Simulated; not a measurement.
`O[Si](O)(Cl)[SiH](Cl)Cl` + `CC[O][InH2]` → `O[Si](O)(Cl)[SiH2]Cl` + `CC[O][InH][Cl]`  (redistribution)

Calculated with an electronic-structure code (gas phase, PBE0-D4/def2-TZVP geometries, no zero-point term in ΔE). CBS: MP2 limit from def2 TZ/QZ plus the TZ coupled-cluster correction, frozen cores. Functionals use def2-TZVPP. B3LYP here is the variant with VWN-RPA as its local correlation; programs differ in this. Elements past krypton have def2 core potentials. For In outer-core shells are correlated without core-valence functions, which leaves a few kJ/mol of doubt a bond. Each species was taken in one conformer, which may not be the lowest.

CCSD(T)/CBS gives -37.6 kJ/mol.

Task: Another level gave -28.8 kJ/mol. Which?
A. PBE-D4/def2-TZVPP
B. B3LYP-D4/def2-TZVPP
C. CCSD/def2-TZVPP
D. HF/def2-TZVPP

Result: A. PBE-D4 -28.8, B3LYP-D4 -32.9, CCSD/def2-TZVPP -38.4, HF/def2-TZVPP -50.8 kJ/mol.

Largest T1 diagnostic among the species: 0.016.

The D4 term adds +5.8 kJ/mol with B3LYP and +3.0 kJ/mol with PBE0; it sums over pairs of atoms, weighted by their polarisabilities, and B3LYP, whose exchange is more repulsive, gets the larger term. In def2-TZVPP, CCSD(T) changes the Hartree–Fock value by +13.7 kJ/mol (the triples alone add +1.3 kJ/mol) and MP2 changes it by +15.2 kJ/mol.

CCSD(T)/CBS has its own doubt, a few kJ/mol and more with outer-core shells, so smaller differences from it don't rank the levels.

Wall-clock times of runs on species here (10 to 11 atoms): PBE-D4/def2-TZVPP single point (4 runs), 2.1 to 12 s each on 2 to 4 threads, plus one NVIDIA H100 GPU for 2 of the runs; PBE0-D4/def2-TZVP vibrational analysis (2 runs), 2.2 to 5.3 min each on 2 to 4 threads. They ran on AMD EPYC 7R13 or Intel Xeon 6975P-C (where recorded). Some hosts and some GPUs were shared, so the times are rough. The program was a development build.
